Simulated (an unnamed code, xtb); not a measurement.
One start relaxed at several levels (xtb for GFN2-xTB, else the unnamed code in def2-TZVP; correlated levels with the program's default frozen cores; the unnamed code runs restricted): C2H2F2Si (intended: SMILES FC1=C[Si@@H]1F), flat 2D drawing taken as the geometry.

```xyz
7

F      1.5131    -1.8160     1.0471
C      0.6854    -0.6658     0.3254
C      0.6014     0.5041    -0.7485
Si    -0.6645     0.1565     0.1491
F     -1.6994     1.2288    -0.4058
H      1.0666     1.1016    -1.5246
H     -1.5025    -0.5093     1.1573
```
Charge 0, spin multiplicity 1.

MP2 started from a stationary point reached with PBE0/def2-TZVP. The start has about Cs symmetry, which a relaxation tends to keep; saddle points are then followed down their imaginary modes, and whether a run stops on one can hang on numerical noise. The flat start has no handedness: the stereoisomer in the table is the mirror image of the intended molecule, and which of the two a run reaches depends on the arbitrary sign of the step off the saddle, not on the level. Bonds are judged by distance (1.2 times the sum of covalent radii, 1.32 for bridging hydrogen, 1.5 where pieces are held stiffly; atoms across a flat four-ring of two O, N, S or halogen bridges, and doubly bridged s-block atoms, are not joined).

```csv
level,first stationary point,lowering from it (kcal/mol),final structure,point group,C–C bonds (Å),C–F bonds (Å),C–Si bonds (Å),lowest mode (cm⁻¹),"rough cost (core-s, shared machine)"
GFN2-xTB,"first-order saddle, 182i cm⁻¹",12.8,"same bonds, stereoisomer FC1=C[Si@H]1F",C1,1.343,1.340,1.854 to 1.865,131,-
PBE,"first-order saddle, 299i cm⁻¹",27.3,same bonds,C1,1.347,1.337,1.794 to 1.818,167,200
PBE0,"first-order saddle, 303i cm⁻¹",29.1,"same bonds, stereoisomer FC1=C[Si@H]1F",C1,1.337,1.318,1.778 to 1.800,176,200
MP2,"first-order saddle, 310i cm⁻¹",29.9,"same bonds, stereoisomer FC1=C[Si@H]1F",C1,(withheld),(withheld),(withheld),(withheld),700 (from a pre-relaxed start)
```

Task: Estimate the withheld MP2 entries.

Result: 
- MP2, C–C bonds (Å): 1.348
- MP2, C–F bonds (Å): 1.327
- MP2, C–Si bonds (Å): 1.784 to 1.809
- MP2, lowest mode (cm⁻¹): 177
